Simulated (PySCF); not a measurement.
C2H6N, doublet, geometry from GFN2-xTB; BLYP/3-21G in PySCF.

A correct input:

PySCF was given this input:
```python
from pyscf import gto, scf, dft

mol = gto.Mole()
mol.atom = '''
    C     1.23751548    0.19939039   -0.32137329
    C     0.07136146   -0.37561144    0.36478766
    N    -1.18022466    0.14452210   -0.15164343
    H     2.22429519   -0.11624055   -0.04925947
    H     1.10520449    0.90202772   -1.11776832
    H     0.18451177   -0.22258751    1.46245244
    H     0.04976662   -1.47072103    0.22913017
    H    -1.18951019    1.15734169   -0.10872921
    H    -1.96595694   -0.20414861    0.38519221
'''
mol.basis = '3-21g'
mol.spin = 1
mol.verbose = 3
mol.build()

mf = dft.UKS(mol)
mf.xc = 'blyp'
mf.kernel()
```

It converges to -133.67200 Eh.

Edit:
```diff
 mol.spin = 1
+mol.max_memory = 4
 mol.build()
```

Q: What happens when this is run?

A: max_memory was typed in GB, but PySCF reads MB. The program accepts it and gives the same energy as the correct input, -133.67200 Eh, so here the slip does no harm.

Edit:
```diff
 mol.basis = '3-21g'
-mol.spin = 1
+mol.spin = 2
 mol.build()
```

Q: What does the program do after this edit?

A: spin was given the multiplicity 2S+1, but PySCF reads 2S. The run stops with an error: `RuntimeError: Electron number 25 and spin 2 are not consistent`.

Edit:
```diff
 mf = dft.UKS(mol)
-mf.xc = 'blyp'
+mf.xc = 'blyyp'
 mf.kernel()
```

Q: What does the program do after this edit?

A: The functional is misspelt as blyyp. The run stops with an error: `KeyError: "LibXCFunctional: name 'BLYYP' not found."`.
